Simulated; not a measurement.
**Loss of H2: InH2Cl → InCl + H2**

Species: InH2Cl `[Cl][InH2]`, singlet; InCl, singlet; H2 (hydrogen), singlet. This is a balance of energies; it says nothing on the path, which may need atoms to shift.

Shapes, held fixed at every level: PBE0-D4/def2-TZVP. Programs: an electronic-structure code. The zero-point and thermal change to 298 K, harmonic and unscaled (PBE0-D4/def2-TZVP), is +0.4 kJ/mol.

**Question.** Estimate ΔH(298 K) of this reaction.

**Answer.** The highest level, CCSD(T)/def2-TZVPP, gives ΔH(298 K) = -62.8 kJ/mol; the levels span -85.4 to -39.2. The column of differences is taken from that level and isn't an error. No measured value is set beside it here. For atoms past krypton def2 sets carry core potentials with scalar relativity. Outer-core shells of In are correlated, in sets that cover them unevenly. Core time is wall time times threads, on shared x86 and Arm servers, and rough.

```csv
level,kind,ΔH(298 K) (kJ/mol),less CCSD(T)/def2-TZVPP,core time (sum over the molecules)
SPW92/def2-TZVPP,LDA,-39.2,+23.6,3 s
PBE-D4/def2-TZVPP,GGA,-74.7,-11.9,4.8 s
B3LYP-D4/def2-TZVPP,global hybrid,-85.4,-22.6,8.3 s
wB97X-V/def2-TZVPP,range-separated hybrid,-47.7,+15.1,14 s
B2PLYP/def2-TZVPP,double hybrid,-80.5,-17.7,10 s
MP2/def2-TZVPP,perturbation theory,-75.1,-12.3,–
CCSD/def2-TZVPP,coupled cluster or CI,-62.5,+0.3,–
CCSD(T)/def2-TZVPP,coupled cluster or CI,-62.8,0.0,17 s
```

Timing: 21 timed runs behind this (inputs of 2 to 4 atoms) took 0.05 to 15 s of wall time each (median 0.91 s), on 2 to 4 threads of AMD EPYC 7R13 or Arm Neoverse V1 (where recorded). Of these: PBE-D4/def2-TZVPP single point (3 runs), 0.1 to 0.91 s each; PBE0-D4/def2-TZVP vibrational analysis (3 runs), 0.15 to 15 s each. This isn't a like-for-like benchmark. Some hosts were shared, and the program was a development build.
